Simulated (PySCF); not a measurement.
Structure problem from calculated spectra and properties.

Formula: C7H11PS.

| Quantity | Value |
| --- | --- |
| Rotational structure | rotational constants A, B, C: 2.664, 0.580, 0.545 GHz [GFN2-xTB] |
| NMR, other nuclei | isotropic shieldings of nuclei other than C and H, by class: 410 (1 P), 479 (1 S) ppm [GIAO PBE0/pcSseg-1] |
| 1H NMR | chemical shifts (computed TMS as zero) by class: 2.72 (4 H), 2.23 (4 H), 2.11 (3 H) ppm [GIAO PBE0/pcSseg-1] |
| 13C NMR | chemical shifts (computed TMS as zero) by class: 109.6 (1 C), 85.5 (1 C), 35.4 (2 C), 34.8 (2 C), 6.1 (1 C) ppm [GIAO PBE0/pcSseg-1] |
| Dipole | 1.89 D [PBE0/pcSseg-1] |

Gas-phase values; electronic properties from PySCF, density fitting. Levels stand in brackets. Geometry: GFN2-xTB, one conformer, isolated molecule. Each NMR value is the plain mean over a class of atoms that symmetry, rotation or inversion makes alike.

**Question.** Propose a structure and show how it fits.

**Answer.** Numbering: `[CH3:1][C:2]#[C:3][P:4]1[CH2:5][CH2:6][S:7][CH2:8][CH2:9]1`. 7 carbons fall into 5 classes; from least to most shielded: alkyne carbon [C2] (109.6 ppm), alkyne carbon [C3] (85.5 ppm), ring sp3 carbon bound to phosphorus [C5/C9] (35.4 ppm, 2 C), ring sp3 carbon bound to sulfur [C6/C8] (34.8 ppm, 2 C), propargylic carbon [C1] (6.1 ppm). Hydrogen classes from least to most shielded: 4 H on 2 like atoms (sp3 carbon bound to sulfur), C6/C8 (2.72 ppm), 4 H on 2 like atoms (sp3 carbon bound to phosphorus), C5/C9 (2.23 ppm), 3 H on a propargylic carbon, C1 (2.11 ppm). The other shieldings belong to: 410 ppm, phosphine phosphorus [P4]; 479 ppm, sulfide sulfur [S7]. By its constants the optimised geometry is an asymmetric top. Structure: `CC#CP1CCSCC1`. Computed isomers that give other values at the same levels: `C=C[C@@H]1C[P@@H](=S)[C@@H]1C=C` (13C chemical shifts (computed TMS as zero) by class: 148.8 (1 C), 143.9 (1 C), 124.6 (1 C), 122.4 (1 C), 64.7 (1 C), 44.9 (1 C), 41.6 (1 C) ppm); `Cc1pcc(C(C)C)s1` (13C chemical shifts (computed TMS as zero) by class: 191.1 (1 C), 174.6 (1 C), 142.1 (1 C), 34.4 (1 C), 27.9 (2 C), 21.2 (1 C) ppm); `S=[P@]1(C2CC2)C=CCC1` (13C chemical shifts (computed TMS as zero) by class: 152.6 (1 C), 139.6 (1 C), 37.4 (1 C), 35.0 (1 C), 14.3 (1 C), 4.6 (1 C), 2.5 (1 C) ppm). The assignments are read from this structure; whether some other isomer fits the data as well wasn't checked.

Run times: 4 timed runs behind this (PBE0/pcSseg-1 NMR shielding; inputs of 20 atoms) took 43 to 64 s of wall time each, on one thread of Arm Neoverse V1 or Arm Neoverse V2. The hosts were shared, so the times are rough.
